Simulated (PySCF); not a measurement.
**Computed properties of 2-(furan-2-yl)-1,3,4-oxadiazole (C6H4N2O2), SMILES c1coc(-c2nnco2)c1**

2-(furan-2-yl)-1,3,4-oxadiazole (C6H4N2O2), SMILES n1nc(-c2occc2)oc1. The structure is a stationary point at PBE0-D3(BJ)/def2-SVP. Other conformers were not sampled. All values are computed for the isolated molecule unless a solvent is named; none is compared with measurement here.

**Structure.** The optimised structure has Cs symmetry. All 36 harmonic modes at PBE0-D3(BJ)/def2-SVP (PySCF) are real, so it is a minimum. With heavy atoms numbered as in [cH:1]1[cH:2][o:3][c:4](-[c:5]2[n:6][n:7][cH:8][o:9]2)[cH:10]1, the shortest bond between them is N7–C8 at 1.287 Å and the longest C4–C5 at 1.439 Å.

**Vibrations.** The strongest infrared lines (harmonic, unscaled, degenerate partners summed) lie at 1725 cm⁻¹ (75 km/mol, C 92 %), 1593 cm⁻¹ (52 km/mol, C 71 %, N 19 %, H 9 %), 775 cm⁻¹ (45 km/mol, H 76 %, C 22 %). The softest mode is at 73 cm⁻¹ and the zero-point energy is 62.1 kcal/mol.

**Electronic structure.** CAM-B3LYP/def2-SVP (PySCF) places the frontier levels at -7.93 and -0.22 eV, a gap of 7.71 eV, and gives a dipole moment of 4.15 D and a mean polarisability of 76.7 bohr³. PBE/def2-SVP (PySCF) at the same geometry gives -5.78 and -2.17 eV, so its gap is 4.10 eV narrower. An orbital gap is neither the optical nor the fundamental gap.

**Excitations.** TDA-B3LYP/def2-SVPD (PySCF) has S1 at 4.98 eV (249 nm, f = 0.001, dark); the most intense of the 6 singlets computed lies at 5.01 eV (f = 0.74). T1 (TDA) is at 3.16 eV, 1.82 eV under S1. TDA-PBE/def2-SVPD (PySCF) puts S1 at 4.12 eV. No vertical singlet excitation falls in the visible range (under 3.1 eV).

**NMR.** GIAO shifts at KT2/pcSseg-1 (PySCF) (non-relativistic, atoms alike by connectivity averaged): ¹³C from 110.2 to 152.5 ppm against TMS; ¹H from 6.8 to 8.2 ppm against TMS.

**Solvation.** SMD-ωB97X/6-31G* (PySCF) gives -7.7 kcal/mol in water, -4.9 kcal/mol in benzene, -8.3 kcal/mol in dichloromethane (1 M in both phases, gas-phase geometry); of these solvents dichloromethane holds the molecule best.
